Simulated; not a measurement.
Values are calculated unless marked as measured or tabulated.
Numerical settings for neutral uranium, [Rn] 5f3 6d1 7s2. Code: a radial shooting solver on a logarithmic mesh with Libxc functionals. Model: scalar-relativistic Kohn-Sham, SCAN, spin-unpolarised, spherical densities, finite nucleus; meta-GGA in the generalised Kohn-Sham scheme; Fermi nuclear charge, rms radius 5.8571 fm. The defaults (mesh step 0.008 in ln r, mesh end at 40 bohr or more with all orbitals vanishing there, Anderson mixing 0.5 over 9 steps, residual threshold near 1e-9 with the energy settled to 1e-9 hartree or 1e-11 of itself, here a cap of 62 iterations) give E = -27965.599 hartree and 6d at -2.301 eV in 12 iterations. Run on one thread of a shared host, so times are rough (Arm Neoverse V1): 0.18 s of CPU time, 0.18 s wall, 12 iterations on 2440 mesh points. Changes against that run (0 stands for a change within the tolerance of the run):

| setting | iterations | converged | E (mhartree) | e(6d) (meV) | CPU (s) |
|---|---|---|---|---|---|
| mesh step in ln r 0.005 | 12 | yes | -0.125 | 0 | 0.28 |
| mesh step in ln r 0.012 | 12 | yes | -0.415 | +0.00884 | 0.13 |
| mesh step in ln r 0.2 | 4 | no | diverged | - | 0.01 |
| residual threshold 0.1 | 11 | yes | 0 | +0.0344 | 0.17 |
| residual threshold 1e-16 | 62 | no | 0 | -0.00345 | 0.41 |
| mixing 1.5 | 17 | yes | 0 | -0.0506 | 0.27 |
| linear mixing, mixing 1 | 5 | no | diverged | - | 0.15 |
| linear mixing, mixing 0.5 | 22 | yes | +0.00218 | +0.0058 | 0.28 |
| mixing history 3 | 14 | yes | 0 | +0.00999 | 0.2 |
| iteration cap 2 | 2 | no | +1.15e+03 | -2.13e+03 | 0.04 |

No run marked as converged misses the energy by more than 1 mhartree. A mesh that ends early acts as a hard wall.
